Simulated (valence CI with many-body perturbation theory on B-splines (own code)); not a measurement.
## E1 line list for Cf XCII

Calculated by configuration interaction combined with many-body perturbation theory (CI+MBPT): five valence electrons over a frozen Dirac-Fock core [He], radial functions for each j: 11 s, 11 p, 10 d, 8 f, 5 g, 2 h, with the one-electron correlation potential Σ1 (screened to all orders), the two-electron term Σ2, the three-electron term Σ3, Breit, model QED; selected single and double excitations, second order for the rest, scaled by the run's own slope (own B-spline code, finite nucleus).

No measured spectrum was set against this ion. As an estimate, large intervals hold to a few tenths of a per cent, small ones and those within an open d or f shell to about a per cent. Among the levels kept, up to 7700 cm⁻¹ of a level comes from second order outside the variational space, and about a tenth of that is noise between levels of different J, which matters for small intervals.

Lines 1 to 50 of 600 in falling wavelength, among levels below 225000 × 10³ cm⁻¹, chosen from the strongest by gf and those to the six lowest levels. Wavelengths and rates use the calculated energies. Electric multipoles are in the length gauge, E1 and E2 with the static RPA response of the core. Weak lines are less certain than strong ones. Lines between different terms over intervals too small for the method are left out, as are lines whose strength nearly cancels. The highest levels of a list are the least certain.

Levels are named by their leading jj configuration (3d3/2^4 stands for four electrons in 3d with j = 3/2), which in mixed levels can hold well under half, so a name can repeat and another be missing. Letters in brackets count levels of one name in rising energy.

```tsv
λ vac (Å)	Upper	Lower	A (s⁻¹)	log gf	Branch %
1515	(2s^2 2p1/2^2 6h11/2) J=11/2	(2s^2 2p1/2^2 6g9/2) J=9/2	2.77e+07	-0.94	0.0
998.1	(2s^2 2p1/2^2 6h9/2) J=9/2	(2s^2 2p1/2^2 6g7/2) J=7/2	9.44e+07	-0.85	0.0
938.2	(2s^2 2p1/2^2 6g9/2) J=9/2	(2s^2 2p1/2^2 6f7/2) J=7/2	2.06e+08	-0.57	0.0
658.4	(2s^2 2p1/2^2 6p1/2) J=1/2	(2s^2 2p1/2^2 6s) J=1/2	6.50e+08	-1.07	0.0
558.8	(2s^2 2p1/2^2 6g7/2) J=7/2	(2s^2 2p1/2^2 6f5/2) J=5/2	9.39e+08	-0.45	0.0
552.4	(2s^2 2p1/2^2 5g9/2) J=9/2	(2s^2 2p1/2^2 5f7/2) J=7/2	3.16e+08	-0.84	0.0
450.6	(2s^2 2p1/2^2 6f7/2) J=7/2	(2s^2 2p1/2^2 6d5/2) J=5/2	2.41e+09	-0.23	0.0
372.7	(2s^2 2p1/2^2 5p1/2) J=1/2	(2s^2 2p1/2^2 5s) J=1/2	1.64e+09	-1.16	0.0
329.0	(2s^2 2p1/2^2 5g7/2) J=7/2	(2s^2 2p1/2^2 5f5/2) J=5/2	1.44e+09	-0.73	0.0
260.2	(2s^2 2p1/2^2 5f7/2) J=7/2	(2s^2 2p1/2^2 5d5/2) J=5/2	5.15e+09	-0.38	0.0
229.3	(2s^2 2p1/2^2 6f5/2) J=5/2	(2s^2 2p1/2^2 6d3/2) J=3/2	1.70e+10	-0.10	0.0
204.2	(2s^2 2p1/2^2 6d5/2) J=5/2	(2s^2 2p1/2^2 6p3/2) J=3/2	2.80e+10	0.02	0.0
196.4	(2s^2 2p1/2 2p3/2 4p1/2) J=5/2	(2s^2 2p1/2 2p3/2 4s) J=3/2 [b]	2.18e+09	-1.12	0.0
190.0	(2s^2 2p1/2 2p3/2 4p1/2) J=1/2	(2s^2 2p1/2 2p3/2 4s) J=3/2 [a]	4.03e+09	-1.36	0.0
187.8	(2s^2 2p1/2 2p3/2 4p1/2) J=5/2	(2s^2 2p1/2 2p3/2 4s) J=5/2	2.25e+09	-1.15	0.0
185.4	(2s^2 2p1/2^2 4p1/2) J=1/2	(2s^2 2p1/2^2 4s) J=1/2	5.02e+09	-1.29	0.0
176.9	(2s^2 2p1/2 2p3/2 4p1/2) J=3/2 [a]	(2s^2 2p1/2 2p3/2 4s) J=3/2 [a]	2.75e+09	-1.29	0.0
144.4	(2s^2 2p1/2 2p3/2 4p1/2) J=3/2 [b]	(2s^2 2p1/2 2p3/2 4s) J=5/2	6.97e+09	-1.06	0.0
138.1	(2s^2 2p1/2^2 4f7/2) J=7/2	(2s^2 2p1/2^2 4d5/2) J=5/2	9.52e+09	-0.66	0.0
131.7	(2s^2 2p1/2^2 5f5/2) J=5/2	(2s^2 2p1/2^2 5d3/2) J=3/2	3.68e+10	-0.24	0.0
117.6	(2s^2 2p1/2^2 5d5/2) J=5/2	(2s^2 2p1/2^2 5p3/2) J=3/2	6.65e+10	-0.08	0.0
100.5	(2s 2p1/2 2p3/2^2 3p1/2) J=7/2	(2s 2p1/2 2p3/2^2 3s) J=5/2 [b]	4.37e+09	-1.28	0.0
92.40	(2s 2p1/2^2 2p3/2 3p1/2) J=5/2	(2s 2p1/2^2 2p3/2 3s) J=3/2 [a]	5.33e+09	-1.39	0.0
87.48	(2p1/2^2 2p3/2^2 3p1/2) J=5/2	(2p1/2^2 2p3/2^2 3s) J=3/2	6.92e+09	-1.32	0.0
82.64	(2s^2 2p1/2 2p3/2 3p1/2) J=5/2	(2s^2 2p1/2 2p3/2 3s) J=3/2 [b]	7.62e+09	-1.33	0.1
80.08	(2s 2p1/2 2p3/2^2 3p1/2) J=5/2 [c]	(2s 2p1/2 2p3/2^2 3s) J=3/2 [c]	7.07e+09	-1.39	0.0
78.31	(2s^2 2p1/2^2 4f5/2) J=5/2	(2s^2 2p1/2 2p3/2 3d5/2) J=3/2 [b]	1.43e+10	-1.10	0.0
77.99	(2p1/2^2 2p3/2^2 3p1/2) J=5/2	(2p1/2^2 2p3/2^2 3s) J=5/2	8.81e+09	-1.32	0.0
77.56	(2p1/2^2 2p3/2^2 3p1/2) J=3/2	(2p1/2^2 2p3/2^2 3s) J=5/2	1.51e+10	-1.26	0.0
76.65	(2s^2 2p1/2 2p3/2 3p1/2) J=5/2	(2s^2 2p1/2 2p3/2 3s) J=5/2	8.71e+09	-1.34	0.1
73.27	(2s 2p1/2 2p3/2^2 3p1/2) J=7/2	(2s 2p1/2 2p3/2^2 3s) J=7/2	9.56e+09	-1.21	0.0
72.69	(2s 2p1/2 2p3/2^2 3p1/2) J=3/2 [a]	(2s 2p1/2 2p3/2^2 3s) J=5/2 [a]	1.76e+10	-1.25	0.0
71.69	(2s^2 2p1/2^2 4f5/2) J=5/2	(2s^2 2p1/2^2 4d3/2) J=3/2	3.26e+10	-0.82	0.0
69.68	(2s^2 2p3/2^2 3p1/2) J=5/2	(2s^2 2p3/2^2 3s) J=3/2	1.36e+10	-1.23	0.1
68.95	(2s 2p1/2^2 2p3/2 3p1/2) J=5/2	(2s 2p1/2^2 2p3/2 3s) J=5/2	1.30e+10	-1.25	0.0
67.94	(2s 2p1/2 2p3/2^2 3p1/2) J=5/2 [a]	(2s 2p1/2 2p3/2^2 3s) J=5/2 [a]	1.15e+10	-1.32	0.0
67.82	(2s 2p1/2^2 2p3/2 3p1/2) J=3/2 [a]	(2s 2p1/2^2 2p3/2 3s) J=5/2	2.26e+10	-1.21	0.0
63.64	(2s^2 2p3/2^2 3p1/2) J=5/2	(2s^2 2p3/2^2 3s) J=5/2	1.55e+10	-1.25	0.1
63.49	(2s^2 2p3/2^2 3p1/2) J=3/2	(2s^2 2p3/2^2 3s) J=5/2	2.67e+10	-1.19	0.1
60.77	(2s^2 2p1/2^2 6d3/2) J=3/2	(2s^2 2p1/2^2 6p1/2) J=1/2	8.30e+11	0.26	0.3
59.43	(2s^2 2p1/2^2 4d5/2) J=5/2	(2s^2 2p1/2^2 4p3/2) J=3/2	1.87e+11	-0.23	0.0
59.03	(2s^2 2p1/2^2 6p3/2) J=3/2	(2s^2 2p1/2^2 6s) J=1/2	9.31e+11	0.29	0.9
54.65	(2s 2p1/2 2p3/2^2 3p1/2) J=3/2 [d]	(2s 2p1/2 2p3/2^2 3s) J=5/2 [c]	2.76e+10	-1.31	0.0
51.98	(2s 2p1/2^2 2p3/2 3d3/2) J=5/2 [b]	(2s^2 2p1/2^2 4d3/2) J=3/2	2.08e+10	-1.30	0.0
51.29	(2s^2 2p1/2 2p3/2 3p1/2) J=3/2 [b]	(2s^2 2p1/2 2p3/2 3s) J=5/2	3.86e+10	-1.22	0.2
50.83	(2s 2p1/2 2p3/2^2 3p1/2) J=5/2 [b]	(2s 2p1/2 2p3/2^2 3s) J=7/2	4.31e+10	-1.00	0.0
50.83	(2s 2p1/2 2p3/2^2 3p1/2) J=1/2 [c]	(2s 2p1/2 2p3/2^2 3s) J=3/2 [b]	5.37e+10	-1.38	0.0
34.66	(2s^2 2p1/2^2 5d3/2) J=3/2	(2s^2 2p1/2^2 5p1/2) J=1/2	2.03e+12	0.16	0.5
33.64	(2s^2 2p1/2^2 5p3/2) J=3/2	(2s^2 2p1/2^2 5s) J=1/2	2.36e+12	0.20	1.8
26.48	(2s^2 2p1/2 2p3/2 3d5/2) J=5/2 [a]	(2s^2 2p1/2 2p3/2 3p3/2) J=5/2 [b]	8.48e+10	-1.27	0.0
```

The calculation behind this took 2.4 min of wall time on one thread of Arm Neoverse V1. The host was shared, so the time is rough.
